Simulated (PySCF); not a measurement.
The aim was a calculation of C₄H₁₁Ge (SMILES [CH2]C(C)[CH2][GeH3]), doublet, at a GFN2-xTB geometry with PySCF with M06/3-21G.

Input for PySCF:
```python
from pyscf import gto, scf, dft

mol = gto.M(
    atom='''
C    -2.64509331   -0.82276541   -0.81047347
C    -1.42095029   -0.01714804   -0.67035448
C    -1.68742994    1.30634504    0.03801803
C    -0.36712574   -0.84309364    0.10748349
Ge    1.38766062    0.04858949    0.28047059
H    -3.42863532   -0.74836609   -0.08099224
H    -2.68584290   -1.62846416   -1.51839678
H    -0.99803285    0.18557672   -1.66427522
H    -2.44732141    1.87474809   -0.49348440
H    -2.03392437    1.12874667    1.05412618
H    -0.77504129    1.90166158    0.08030528
H    -0.75677919   -1.07860124    1.09974964
H    -0.21655203   -1.79553859   -0.40591313
H     1.42513809    1.07730803    1.36588330
H     2.46336539   -0.94465778    0.59334479
H     1.77208197    0.73269508   -0.99344755
''',
    basis='3-21g',
    spin=1,
    verbose=4,
    charge=1,
)

mf = dft.UKS(mol)
mf.xc = 'm06'
mf.kernel()
mf.analyze()
```

What the program printed (banner, timings and long lists left out):

```
Traceback (most recent call last):
  File "input.py", line 3, in <module>
  File "site-packages/pyscf/gto/mole.py", line 119, in M
  File "site-packages/pyscf/gto/mole.py", line 2604, in build
  File "site-packages/pyscf/gto/mole.py", line 2392, in nelec
RuntimeError: Electron number 66 and spin 1 are not consistent
Note mol.spin = 2S = Nalpha - Nbeta, not 2S+1
```

Q: Why isn't this the intended calculation, and what should change?

A: The charge was typed as 1. The program stops before any SCF cycle: `RuntimeError: Electron number 66 and spin 1 are not consistent`. Mend: charge=0.
```diff
     spin=1,
-    charge=1,
 )
```
The mended run converges to -2224.90463 Eh.
